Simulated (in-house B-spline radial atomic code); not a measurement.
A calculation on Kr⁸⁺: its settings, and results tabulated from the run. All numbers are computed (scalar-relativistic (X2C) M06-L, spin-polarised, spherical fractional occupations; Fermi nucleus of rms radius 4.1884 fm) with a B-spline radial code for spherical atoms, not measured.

Command:
```bash
python run_scf.py task.json out
```
Settings (nuclear radius in fm, mass in u):
```
Z                36
configuration    [Ar] 3d10
hamiltonian      x2c
method           m06l
spin_polarised   True
nucleus          fermi
rms_radius       4.1884
atomic_mass      83.9115
speed_of_light   137.035999084
```

Output (hartree, bohr):
```
 radial grid: 64 intervals, B-splines of order 8, outer radius 7.931 bohr

 iter        energy (Eh)    residual
    1       -2771.636167    1.12e-01
    2       -2771.656628    4.46e-03
    3       -2771.656758    1.47e-03
    4       -2771.656769    6.79e-04
    5       -2771.656772    4.20e-05
    6       -2771.656772    1.88e-05
    7       -2771.656772    8.30e-06
    8       -2771.656772    6.78e-07
    9       -2771.656772    1.50e-06
   10       -2771.656772    1.45e-06
   11       -2771.656772    6.06e-07
   12       -2771.656772    6.76e-07
   13       -2771.656772    6.70e-07
   14       -2771.656772    7.44e-07
   15       -2771.656772    8.54e-07
   16       -2771.656772    1.01e-06
   17       -2771.656772    1.16e-06
   18       -2771.656772    1.07e-06
   19       -2771.656772    5.54e-07
   20       -2771.656772    1.30e-06
   21       -2771.656772    8.09e-07
   22       -2771.656772    9.06e-07
   23       -2771.656772    8.16e-07
   24       -2771.656772    7.25e-07
   25       -2771.656772    1.04e-06
   26       -2771.656772    1.32e-06
   27       -2771.656772    1.27e-06
   28       -2771.656772    7.56e-07
   29       -2771.656772    1.16e-06
   30       -2771.656772    9.61e-07
   31       -2771.656772    7.94e-07
   32       -2771.656772    8.69e-07
   33       -2771.656772    6.58e-07
   34       -2771.656772    3.92e-07
   35       -2771.656772    4.80e-07
   36       -2771.656772    4.64e-07
   37       -2771.656772    3.22e-07

 total energy                     -2771.65677
 kinetic                            2846.3817
 electron-nucleus                  -6553.2161
 Hartree                            1028.7977
 exchange-correlation                -93.6200

 orbital      occ     eigenvalue          <r>       <r^2>       <1/r>       r_max
 1s up      1.000      -526.0001    0.0410607  0.00228332      37.674     0.02663
 1s down    1.000      -526.0001    0.0410607  0.00228332      37.674     0.02663
 2s up      1.000       -74.1169     0.182744   0.0394581       8.351      0.1539
 2s down    1.000       -74.1169     0.182744   0.0394581       8.351      0.1539
 2p up      3.000       -65.9952     0.159871   0.0312854     8.00115      0.1235
 2p down    3.000       -65.9952     0.159871   0.0312854     8.00115      0.1235
 3s up      1.000       -14.9279     0.525216    0.316259     2.74923      0.4662
 3s down    1.000       -14.9279     0.525216    0.316259     2.74923      0.4662
 3p up      3.000       -12.2882     0.534527    0.332735     2.56933      0.4632
 3p down    3.000       -12.2882     0.534527    0.332735     2.56933      0.4632
 3d up      5.000        -7.9568     0.540034    0.353486     2.30836      0.4121
 3d down    5.000        -7.9568     0.540034    0.353486     2.30836      0.4121
```


One-electron X2C: radii and densities carry no picture-change correction, so inner-shell <1/r> comes out high (for 1s by about 2 % at Z = 33, 5 % at 54, 10 % at 75, 30 % at 118) and <r> low.

The run behind this took 0.78 s (wall time) on one thread (processor not recorded).
